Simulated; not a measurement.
Ideal-gas functions of CH$_{5}$FGeN (`C[NH][GeH][F]`) radical at 800 K and 1 bar, from a frequency run at PBE0-D4/def2-TZVP.

Molar mass 122.67 g/mol, point group C1 (symmetry number 1), electronic degeneracy 2, moments of inertia 38.368, 181.827, 212.403 u Å². Harmonic wavenumbers (cm⁻¹, unscaled): 75, 142, 158, 287, 515, 582, 624, 672, 691, 1086, 1128, 1131, 1383, 1454, 1481, 1510, 1962, 3014, 3075, 3109, 3591.

Use S(trans) = R[1.5 ln M + 2.5 ln T − 1.1517]; rotational temperatures θ = 24.2544 K / I; S(rot) = R[ln(√π/σ · √(T³/θAθBθC)) + 1.5]; for each mode x = 1.438777 ν̃/T, S = R[x/(eˣ − 1) − ln(1 − e⁻ˣ)] and H = RT x/(eˣ − 1); 1 cm⁻¹ = 0.0119627 kJ/mol; R = 8.31446 J/(mol·K).

By hand: the entropy, in J/(mol·K).

Translation 189.4. Rotation: θ = 0.6322, 0.1334, 0.1142 K, giving 119.9. Vibration, mode by mode: 24.98, 19.69, 18.80, 13.90, 9.24, 8.30, 7.78, 7.23, 7.02, 3.96, 3.73, 3.71, 2.60, 2.35, 2.26, 2.17, 1.13, 0.24, 0.22, 0.21, 0.10, in all 139.6. Electronic 5.8. Sum 454.7 J/(mol·K).

By hand: H − E and G − E in kJ/mol, counted from the electronic energy.

Zero-point energy ½ × 27670 × 0.0119627 = 165.5; thermal vibration 54.0; translation, rotation and pV give 4 RT = 26.6. H − E = 246.1 kJ/mol, and G − E = 246.1 − 800 × 454.7/1000 = -117.7 kJ/mol.

Vibration gives 31 % of the entropy, 44.7 J/(mol·K) of it from the modes under 150 cm⁻¹: soft modes count most, and the harmonic formula is weakest for them. The sum counts one conformer and one mirror image; others add a mixing term.

Wall times of runs on this molecule (9 atoms): PBE0-D4/def2-TZVP relaxation, 25 s; PBE0-D4/def2-TZVP vibrational analysis, 72 s. They ran on 4 threads of Intel Xeon 6975P-C. The hosts were shared with other jobs. The program was a development build.
